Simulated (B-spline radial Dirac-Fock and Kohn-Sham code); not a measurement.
**Neutral einsteinium: differential elastic cross section for electrons at 977 eV**

The computed values come from an atomic code on a B-spline grid: relativistic (Dirac) partial waves in the static field of the Dirac-Fock atom with Furness-McCarthy exchange, without polarisation or absorption potentials.

The run's input, task.json:

```json
{"items": [{
  "Z": 99,
  "q": 0,
  "cfg": [[1, 0, 2], [2, 0, 2], [2, 1, 6], [3, 0, 2], [3, 1, 6], [3, 2, 10], [4, 0, 2], [4, 1, 6], [4, 2, 10], [4, 3, 14], [5, 0, 2], [5, 1, 6], [5, 2, 10], [5, 3, 11], [6, 0, 2], [6, 1, 6], [7, 0, 2]],
  "A": 252,
  "rrms": 5.8505,
  "do": "elastic",
  "energies": [[977.0, 0]],
  "theta": [0, 10, 20, 30, 40, 50, 60, 70, 80, 90, 100, 110, 120, 130, 140, 150, 160, 170, 180]
}]}
```

Launch: `python xray2_run.py task.json out`

| θ (°) | dσ/dΩ (Å²/sr) | Sherman function |
| --- | --- | --- |
| 0 | 76.4 | 0.000 |
| 10 | 5.87 | 0.003 |
| 20 | 0.796 | -0.014 |
| 30 | 0.248 | -0.043 |
| 40 | 0.146 | 0.059 |
| 50 | 0.123 | 0.133 |
| 60 | 0.0492 | 0.106 |
| 70 | 0.0123 | -0.546 |
| 80 | 0.0591 | -0.080 |
| 90 | 0.0901 | 0.058 |
| 100 | 0.0426 | 0.183 |
| 110 | 0.00284 | -0.517 |
| 120 | 0.0485 | -0.259 |
| 130 | 0.105 | -0.142 |
| 140 | 0.0696 | -0.122 |
| 150 | 0.00375 | -0.371 |
| 160 | 0.0554 | 0.026 |
| 170 | 0.221 | 0.005 |
| 180 | 0.314 | 0.000 |

The total elastic cross section is 3.49 Å², the first transport cross section 0.794 Å² and the second, weighted with (3/2) sin²θ, 0.857 Å². The mean deflection is ⟨1 − cos θ⟩ = 0.227, and 10 % of the collisions scatter beyond 90°.

On this grid of angles the cross section has minima near 70°, 110°, 150°, from interference among the few low partial waves with large phase shifts.

Phase shifts modulo π (rad) for κ = −1 to −5: -0.243, 0.536, 1.492, -0.750, 0.322.
